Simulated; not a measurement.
C3H9ClGaN, SMILES `CC[N](C)[GaH][Cl]`. Total charge 0; spin multiplicity 1. The geometry is a stationary point of PBE0-D4/def2-TZVP. It is one conformer, not always the lowest.

```xyz
15

C    -0.153    0.671    1.795
C    -0.345   -0.524    0.873
N     0.049   -0.288   -0.500
C    -0.786    0.636   -1.226
Ga    1.488   -1.120   -1.211
Cl    1.901   -0.622   -3.261
H    -0.753    1.527    1.479
H     0.896    0.980    1.812
H    -0.452    0.417    2.815
H    -1.401   -0.833    0.899
H     0.230   -1.370    1.263
H    -0.480    0.683   -2.272
H    -1.838    0.319   -1.195
H    -0.736    1.655   -0.822
H     2.380   -2.131   -0.451
```

(1) What is the dipole moment at r2SCAN/def2-TZVPP? (Best estimate.)

(2) And with PBE, B3LYP, ωB97M-V? (An estimate is asked.)

(3) Give the Mulliken charges with r2SCAN, ωB97M-V, PBE in def2-TZVPP. (Best estimate.)

Results:

(1) The program gave: 2.66 D, with components (-1.25, 0.10, 2.35) D in this frame, pointing from negative to positive charge.

(2) The program gave: PBE 2.61 D, B3LYP 2.58 D, ωB97M-V 2.50 D.

(3) Computed: 
```json
{"atom": "C1", "r2SCAN": "-0.14", "ωB97M-V": "-0.28", "PBE": "-0.24"}
{"atom": "C2", "r2SCAN": "0.07", "ωB97M-V": "-0.11", "PBE": "-0.03"}
{"atom": "N3", "r2SCAN": "-0.22", "ωB97M-V": "-0.23", "PBE": "-0.11"}
{"atom": "C4", "r2SCAN": "-0.06", "ωB97M-V": "-0.23", "PBE": "-0.18"}
{"atom": "Ga5", "r2SCAN": "0.33", "ωB97M-V": "0.30", "PBE": "0.25"}
{"atom": "Cl6", "r2SCAN": "-0.31", "ωB97M-V": "-0.28", "PBE": "-0.29"}
{"atom": "H7", "r2SCAN": "0.05", "ωB97M-V": "0.10", "PBE": "0.08"}
{"atom": "H8", "r2SCAN": "0.04", "ωB97M-V": "0.10", "PBE": "0.08"}
{"atom": "H9", "r2SCAN": "0.04", "ωB97M-V": "0.10", "PBE": "0.08"}
{"atom": "H10", "r2SCAN": "0.02", "ωB97M-V": "0.10", "PBE": "0.06"}
{"atom": "H11", "r2SCAN": "0.03", "ωB97M-V": "0.09", "PBE": "0.07"}
{"atom": "H12", "r2SCAN": "0.06", "ωB97M-V": "0.11", "PBE": "0.09"}
{"atom": "H13", "r2SCAN": "0.05", "ωB97M-V": "0.11", "PBE": "0.08"}
{"atom": "H14", "r2SCAN": "0.06", "ωB97M-V": "0.11", "PBE": "0.09"}
{"atom": "H15", "r2SCAN": "-0.02", "ωB97M-V": "0.02", "PBE": "-0.02"}
```

B3LYP here is the variant with VWN-RPA as its local correlation; programs differ in this.

Wall-clock times of runs on this molecule (15 atoms): PBE0-D4/def2-TZVPP single point, 11 s; wB97M-V/def2-TZVPP single point, 15 s; PBE0-D4/def2-TZVP relaxation, 52 s. They ran on one NVIDIA H100 GPU, with 2 threads of AMD EPYC 7R13. The hosts and some GPUs were shared with other jobs. The program was a development build.
